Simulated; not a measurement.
Input:

```yaml
crystal:
  periodic: [false, false, false]
  atoms:
    - { symbol: "N", position_ang: [0.04597, 1.50195, 0.13256] }
    - { symbol: B, position_ang: [-0.00481, 0.13184, 0.0061] }
    - { symbol: Si, position_ang: [-1.68516, -0.8668, -0.14949] }
    - { symbol: Ga, position_ang: [2.01851, -0.46913, 0.04277] }
    - { symbol: H, position_ang: [-0.73803, 2.13989, 0.1571] }
    - { symbol: H, position_ang: [0.93834, 1.99005, 0.21723] }
    - { symbol: H, position_ang: [-1.88251, -1.8281, 0.95112] }
    - { symbol: H, position_ang: [-2.88876, -0.01332, -0.13819] }
    - { symbol: H, position_ang: [-1.779, -1.6521, -1.39369] }
    - { symbol: H, position_ang: [-0.13242, -1.02263, -0.13469] }
    - { symbol: H, position_ang: [2.96298, -1.78553, -0.05443] }
basis:
  gaussian: { orbitals: def2-SVP }
hamiltonian:
  xc: hf
relax:
  f_tol: 0.02
  max_steps: 50
```

Command:

```bash
$ dft run input.yaml --threads 2 --pin off --max-ram 3072MiB --backend cpu --events-out ev --progress --plain --runs-dir out
```

Hardware: 2 threads of Intel(R) Xeon(R) Platinum 8488C (Sapphire Rapids), on a shared host.

Question: Roughly how long does this run take, and how much memory?

Answer: 80 s, with a peak of 0.27 GiB, for 50 ionic steps.
